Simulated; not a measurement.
One change: `CC(O)C#N` becomes `BNC(C)O`.

PBE0-D4/def2-TZVP geometries, multiplicity 1. Each molecule was computed in one conformer, which needn't be the lowest.

```tsv
property	`CC(O)C#N`
HOMO energy (PBE/def2-TZVPP) / eV	-7.25
size of the dipole moment (PBE/def2-TZVPP) / D	3.04
HOMO–LUMO gap (ωB97M-V/def2-TZVPP) / eV	13.20
size of the dipole moment (B3LYP/def2-TZVPP) / D	3.07
size of the dipole moment (ωB97M-V/def2-TZVPP) / D	3.06
HOMO–LUMO gap (PBE0/def2-TZVPP) / eV	9.03
```

(1) What does the change do to each property? (Best estimate.)

Results:

(1) The program gave:
| property | `BNC(C)O` | shift |
| --- | --- | --- |
| HOMO energy (PBE/def2-TZVPP) / eV | -6.59 | 0.66 |
| size of the dipole moment (PBE/def2-TZVPP) / D | 0.64 | -2.40 |
| HOMO–LUMO gap (ωB97M-V/def2-TZVPP) / eV | 12.25 | -0.95 |
| size of the dipole moment (B3LYP/def2-TZVPP) / D | 0.45 | -2.62 |
| size of the dipole moment (ωB97M-V/def2-TZVPP) / D | 0.43 | -2.63 |
| HOMO–LUMO gap (PBE0/def2-TZVPP) / eV | 8.07 | -0.96 |

With PBE0 the HOMO rises by 0.87 eV and the LUMO falls by 0.09 eV, so the gap narrows by about 0.96 eV. PBE moves the HOMO by 0.66 eV and ωB97M-V by 0.91 eV. Dipoles are sizes alone; their direction can turn.

B3LYP here is the variant with VWN-RPA as its local correlation; programs differ in this.

Positive LUMOs are unbound, so they and the gaps depend on the basis.

Wall-clock times of runs on species here (10 to 13 atoms): PBE0-D4/def2-TZVPP single point (2 runs), 2.2 to 3.4 s each on 2 to 4 threads; PBE0-D4/def2-TZVP vibrational analysis, 3 min on 2 threads. They ran on Arm Neoverse V1 or Arm Neoverse V2. The hosts were shared with other jobs. The program was a development build.
